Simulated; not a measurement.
# Which method gave which barrier?

Saddle point of C$_{2}$H$_{7}$BOS, closed shell (C₂H₇BOS ([CH3][O][B]([CH3])[SH]) → C₂H₅BO ([CH3][B]1[CH2][O]1) + H₂S; bonds formed: B1–C4, S2–H5; bonds broken: B1–S2, C4–H5), PBE0-D4/def2-TZVP structure:

```
12
angstrom
B -0.1492 0.0084 -0.2551
S 1.8172 -0.5370 -0.8590
O -0.5196 1.2889 -0.6374
C 0.0045 1.2905 0.6998
H 1.2107 0.1269 0.3906
C -0.9853 -1.3053 -0.0989
H 2.1115 0.6770 -1.3544
H -0.7432 1.4009 1.4847
H 0.8683 1.9446 0.8207
H -1.2349 -1.7241 -1.0779
H -0.4568 -2.0788 0.4644
H -1.9230 -1.0921 0.4226
```

Computed with an electronic-structure code (basis: def2-TZVPP, with def2-QZVPP for the basis limit); correlated methods freeze the cores. Extrapolation: Hartree–Fock as exp(−7.88 √X), correlation as X^−2.97. Four methods, as single points on the PBE0-D4 structures, gave these electronic barriers from the start structure: 243.3, 276.6, 291.0, 390.1 kJ/mol.

Q: The methods were, in alphabetical order, HF, MP2, r2SCAN-D4, SPW92. Which gave which? (Judge from chemistry; the calculation decides.)

A: By the calculation: SPW92 243.3; r2SCAN-D4 276.6; MP2 291.0; HF 390.1 kJ/mol. For comparison, CCSD(T) at an estimated basis limit (MP2 extrapolated from triple and quadruple zeta, plus CCSD(T) − MP2 in triple zeta) gives 303.7 kJ/mol.

The T1 diagnostic stays at or below 0.014.

Labels in which every atom is bracketed show which atoms are joined, not bond orders.

For scale, one of the runs: CCSD(T)/def2-TZVPP, 264 basis functions, launched by `dft run in.yaml --threads 8 --pin off --events-out ev --progress --plain --max-ram 19148MiB`. The run took 92 s on 8 CPU threads of an Arm Neoverse V1 (shared host), with 6.6 GiB of host memory at its peak.
